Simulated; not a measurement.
W(mesitylene)(CO)3 (C12H12O3W). The state is a singlet with charge 0. Geometry PBE-D4/def2-SVP.

```tsv
atom	x (Å)	y (Å)	z (Å)
C1	2.277	1.029	-1.750
C2	1.021	0.865	-0.937
C3	-0.196	0.430	-1.565
C4	-1.396	0.266	-0.805
C5	-2.666	-0.195	-1.469
C6	-1.395	0.620	0.587
C7	-0.194	1.054	1.232
C8	-0.198	1.420	2.693
C9	1.001	1.212	0.451
C10	-0.840	-2.664	-0.074
C11	0.696	-1.768	2.049
C12	1.835	-2.056	-0.460
O13	-1.551	-3.569	-0.291
O14	0.935	-2.121	3.140
O15	2.773	-2.587	-0.917
W16	0.273	-1.048	0.245
H17	3.180	0.947	-1.115
H18	2.343	0.263	-2.546
H19	2.289	2.028	-2.237
H20	-0.190	0.170	-2.633
H21	-3.300	-0.771	-0.769
H22	-2.451	-0.835	-2.346
H23	-3.254	0.681	-1.819
H24	-2.316	0.504	1.176
H25	-0.988	0.872	3.242
H26	0.775	1.190	3.167
H27	-0.388	2.508	2.814
H28	1.924	1.554	0.938
```

In the def2 sets W takes a core potential; there is no spin–orbit coupling. Single mean-field runs in def2-TZVP are fitted with def2-universal-jkfit.

Question: Estimate the orbital energies around the gap (eV) with PBE-D4/def2-SVP, r2SCAN-D4/def2-TZVP, PBE0-D4/def2-SVP, PBE0-D4/def2-TZVP, r2SCAN0-D4/def2-TZVP.

Answer: 
```csv
orbital,PBE-D4/def2-SVP,r2SCAN-D4/def2-TZVP,PBE0-D4/def2-SVP,PBE0-D4/def2-TZVP,r2SCAN0-D4/def2-TZVP
HOMO−13,-9.99,-10.48,-11.71,-11.74,-12.02
HOMO−12,-9.99,-10.48,-11.70,-11.74,-12.02
HOMO−11,-9.84,-10.27,-11.60,-11.61,-11.86
HOMO−10,-9.65,-10.12,-11.40,-11.41,-11.67
HOMO−9,-9.65,-10.12,-11.39,-11.41,-11.67
HOMO−8,-9.28,-9.74,-10.87,-10.89,-11.14
HOMO−7,-8.96,-9.35,-10.51,-10.49,-10.71
HOMO−6,-8.96,-9.35,-10.51,-10.49,-10.71
HOMO−5,-8.86,-9.33,-10.35,-10.40,-10.64
HOMO−4,-7.54,-7.88,-8.75,-8.78,-8.95
HOMO−3,-7.54,-7.88,-8.75,-8.78,-8.95
HOMO−2,-5.04,-5.25,-5.96,-5.96,-6.09
HOMO−1,-5.04,-5.25,-5.90,-5.92,-6.04
HOMO,-5.01,-5.23,-5.90,-5.92,-6.04
LUMO,-2.14,-2.13,-1.40,-1.45,-1.40
LUMO+1,-2.13,-2.13,-1.39,-1.45,-1.39
LUMO+2,-1.06,-0.98,-0.15,-0.23,-0.11
LUMO+3,-1.06,-0.98,-0.15,-0.23,-0.11
LUMO+4,-0.47,-0.34,0.59,0.51,0.66
LUMO+5,-0.05,0.08,0.85,0.52,0.85
```

Wall times with 28 atoms in the input: PBE-D4/def2-SVP single point, 2.8 s; r2SCAN-D4/def2-TZVP single point, 4.3 s; r2SCAN0-D4/def2-TZVP single point, 4.4 s; PBE0-D4/def2-SVP single point, 4.6 s; PBE0-D4/def2-TZVP single point, 5.5 s. They ran on one NVIDIA H100 GPU, with 2 threads of AMD EPYC 7R13. Launch command: `dft run in.yaml --threads 2 --pin off --events-out ev --progress --plain --max-ram 22528MiB --backend cuda --devices 0, --max-vram 18GiB`. The times give a sense of scale, and aren't a controlled comparison. The hosts and some GPUs were shared, and the program was a development build.
